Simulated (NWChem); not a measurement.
System: C$_{2}$H$_{4}$O$_{2}$Si; SMILES C1=CO[SiH2]O1

Here is an NWChem input.

```
start job
memory heap 200 mb stack 900 mb global 1100 mb
geometry units angstroms noautosym nocenter noautoz
  C      0.000000    -0.669632     1.271891
  C      0.000000     0.669632     1.271891
  O      0.000000     1.253293     0.026586
  Si     0.000000     0.000000    -1.111037
  O      0.000000    -1.253293     0.026586
  H      0.000000    -1.339818     2.130449
  H      0.000000     1.339818     2.130449
  H     -1.224143     0.000000    -1.954655
  H      1.224143     0.000000    -1.954655
end
basis spherical
  * library def2-svp
end
dft
  xc pbe0
  iterations 150
end
cosmo
  do_cosmo_smd true
  solvent toluene
end
task dft energy
```

Geometry: optimised at PBE0/def2-SVP. Solvent: toluene.

Level: PBE0/def2-SVP with SMD (1 M gas to 1 M solution), gas-phase geometry. Reactions with the solvent are ignored.

Q: Predict the main results of this run. (PBE0/def2-SVP, SMD on the gas-phase geometry.) Quantities: solvation free energy (kcal/mol); cavity-dispersion-structure term (kcal/mol); dipole in solution (D).

A: 
```yaml
solvation free energy (kcal/mol): -2.2
cavity-dispersion-structure term (kcal/mol): -0.6
dipole in solution (D): 0.05
```
